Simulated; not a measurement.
A set of 12 reactions (atomization), with CCSD(T)/CBS values in kJ/mol:

```csv
reaction,ΔE
`CC(C)[Si](Cl)(Cl)Cl` → 3 C• + 3 Cl• + 7 H• + Si•,5306.2
`C/C=C(\N)Cl` → 3 C• + Cl• + 6 H• + N•,4232.7
`C[BH][SbH2]` → B• + C• + 6 H• + Sb•,2826.2
`C/C=C(\F)CF` → 4 C• + 2 F• + 6 H•,4904.5
`C[N]1[AlH][CH]1[SiH3]` → Al• + 2 C• + 8 H• + N• + Si•,4354.7
`C1C[SiH2]1` → 2 C• + 6 H• + Si•,3202.3
`[CH3][Sb]([CH3])[SH]` → 2 C• + 7 H• + S• + Sb•,3693.3
`O[SiH2][AlH][Cl]` → Al• + Cl• + 4 H• + O• + Si•,2501.0
`CC(C)(C)OC=O` → 5 C• + 10 H• + 2 O•,7013.3
`F[Si]1(Cl)BN1` → B• + Cl• + F• + 2 H• + N• + Si•,2664.4
`[SH][Al][Cl]`• → Al• + Cl• + H• + S•,1083.9
`[SiH3][BH][AlH][SiH3]` → Al• + B• + 8 H• + 2 Si•,3341.7
```

Program: an electronic-structure code. Geometries: PBE0-D4/def2-TZVP. ΔE: electronic, gas phase. CCSD(T)/CBS adds triple-zeta CCSD(T) − MP2 to the extrapolated MP2 energy (def2 sets, frozen cores). This one scheme is used for every species, atoms too. Double bonds are as drawn, so ΔE can hold a change between cis and trans. DFT in def2-TZVPP. No spin–orbit coupling; open shells (•) take unrestricted orbitals. Spin–orbit coupling would lower the free atoms: a little for Al, B, C, Cl, F, O, S, Si. def2 core potentials past Kr. For Sb outer-core shells are correlated without core-valence functions, so the limit isn't a true one: a few kJ/mol of doubt a bond, and 10 to 20 or more in all where bonds break to atoms. One conformer a species, not always the lowest.

Give the mean, mean absolute and largest difference (level minus CCSD(T)/CBS, kJ/mol) for: PBE-D4, r2SCAN-D4, PBE0-D4, ωB97X-V, ωB97M-V, B2PLYP, r2SCAN, PBE0, HF/def2-TZVPP, MP2/def2-TZVPP, SCS-MP2/def2-TZVPP, MP2/def2-QZVPP, HF/CBS(def2), MP2/CBS(def2). (Best estimate.)

Computed: 
```tsv
level	mean	mean absolute	largest
PBE-D4	66.7	75.7	184.9
r2SCAN-D4	15.7	19.0	30.5
PBE0-D4	10.0	25.6	54.8
ωB97X-V	16.6	16.6	38.8
ωB97M-V	12.1	15.3	27.2
B2PLYP	-45.6	45.6	-86.1
r2SCAN	9.9	15.2	27.2
PBE0	-9.8	23.7	-65.0
HF/def2-TZVPP	-998.6	998.6	-1899.1
MP2/def2-TZVPP	-49.2	50.6	-119.1
SCS-MP2/def2-TZVPP	-63.9	63.9	-98.3
MP2/def2-QZVPP	9.6	39.4	-73.4
HF/CBS(def2)	-992.5	992.5	-1891.9
MP2/CBS(def2)	50.1	60.2	127.0
```

The largest T1 diagnostic in the set is 0.018, for Al• (customary mark 0.045).

CCSD(T)/CBS is a level of theory with its own doubt, and the functionals carry their triple-zeta basis error, so these figures describe this set and don't rank the functionals.

Wall times of runs on species here (4 to 17 atoms): PBE-D4/def2-TZVPP single point (12 runs), 2.1 to 14 s each on 2 to 4 threads, plus one NVIDIA H100 GPU for 2 of the runs; wB97X-V/def2-TZVPP single point (12 runs), 6.5 to 16 s each on 2 to 4 threads, plus one NVIDIA H100 GPU for 2 of the runs; MP2/def2-QZVPP single point (12 runs), 4.8 to 45 s each on 2 to 4 threads, plus one NVIDIA H100 GPU for 2 of the runs; PBE0-D4/def2-TZVP vibrational analysis (8 runs), 46 s to 4.8 min each on 2 to 4 threads, plus one NVIDIA H100 GPU for one of the runs. They ran on various AMD EPYC, Arm Neoverse and Intel Xeon processors (where recorded). Some hosts and some GPUs were shared, and the program was a development build.
